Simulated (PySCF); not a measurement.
C₂H₆N, charge -1, singlet, geometry from GFN2-xTB (a state made from the parent by changing its charge) (in this run its highest filled SCF level lies above zero, so its values depend strongly on the basis, on diffuse functions most of all). Base run: PBE/6-31G in PySCF.

Input for PySCF:
```python
from pyscf import gto, scf, dft, solvent

mol = gto.M(
    atom='''
C    -1.21462843    0.29446517    0.06169009
C     0.17319851   -0.44107076   -0.25560675
N     1.33780014    0.18407622    0.10951292
H    -2.06891049   -0.26856488   -0.32941386
H    -1.21027624    1.28898624   -0.38463616
H    -1.33393200    0.40402538    1.14091933
H    -0.03024366   -1.51950644    0.18105289
H     0.18157221   -0.58838825   -1.35536709
H     1.34576883    0.27454802    1.14435452
''',
    basis='6-31g',
    charge=-1,
    verbose=3,
)

mf = dft.RKS(mol)
mf.xc = 'pbe'
mf.kernel()
mf.analyze()
```

Each row names what was changed in the base input (with any setting that the change needs).

```json
[
 {"change": "base", "ΔE vs base (kJ/mol)": "0.00", "HOMO-LUMO gap (eV)": "3.45"},
 {"change": "model = IEF-PCM; solvent = dimethylsulfoxide; vdw_scale = 1.0", "ΔE vs base (kJ/mol)": "-331.8", "HOMO-LUMO gap (eV)": "4.88"},
 {"change": "model = IEF-PCM; solvent = dimethylsulfoxide; vdw_scale = 1.4", "ΔE vs base (kJ/mol)": "-254.1", "HOMO-LUMO gap (eV)": "3.98"},
 {"change": "model = IEF-PCM; solvent = dimethylsulfoxide; lebedev_order = 11", "ΔE vs base (kJ/mol)": "-286.8", "HOMO-LUMO gap (eV)": "4.30"},
 {"change": "model = IEF-PCM; solvent = dimethylsulfoxide; vdw_scale = 1.1", "ΔE vs base (kJ/mol)": "?", "HOMO-LUMO gap (eV)": "?"},
 {"change": "model = COSMO; solvent = dimethylsulfoxide", "ΔE vs base (kJ/mol)": "?", "HOMO-LUMO gap (eV)": "4.31"},
 {"change": "model = IEF-PCM; solvent = dimethylsulfoxide; lebedev_order = 41", "ΔE vs base (kJ/mol)": "-290.9", "HOMO-LUMO gap (eV)": "4.31"},
 {"change": "model = IEF-PCM; solvent = tetrahydrofuran", "ΔE vs base (kJ/mol)": "-253.6", "HOMO-LUMO gap (eV)": "4.17"},
 {"change": "model = IEF-PCM; solvent = n-hexane", "ΔE vs base (kJ/mol)": "-132.7", "HOMO-LUMO gap (eV)": "3.77"},
 {"change": "model = IEF-PCM; solvent = dimethylsulfoxide", "ΔE vs base (kJ/mol)": "-290.6", "HOMO-LUMO gap (eV)": "4.31"},
 {"change": "model = ddCOSMO; solvent = dimethylsulfoxide", "ΔE vs base (kJ/mol)": "?", "HOMO-LUMO gap (eV)": "?"},
 {"change": "model = C-PCM; solvent = dimethylsulfoxide", "ΔE vs base (kJ/mol)": "-291.0", "HOMO-LUMO gap (eV)": "4.32"}
]
```

Question: Some entries are withheld; supply them.

Answer: 
- model = IEF-PCM; solvent = dimethylsulfoxide; vdw_scale = 1.1, ΔE vs base (kJ/mol): -311.3
- model = IEF-PCM; solvent = dimethylsulfoxide; vdw_scale = 1.1, HOMO-LUMO gap (eV): 4.56
- model = COSMO; solvent = dimethylsulfoxide, ΔE vs base (kJ/mol): -287.8
- model = ddCOSMO; solvent = dimethylsulfoxide, ΔE vs base (kJ/mol): -270.7
- model = ddCOSMO; solvent = dimethylsulfoxide, HOMO-LUMO gap (eV): 4.15

The base is the gas phase, so ΔE is the electrostatic part of solvation at a fixed geometry, without cavity and dispersion terms.

The gas-phase anion may not be bound at this level, which the solvent then changes.
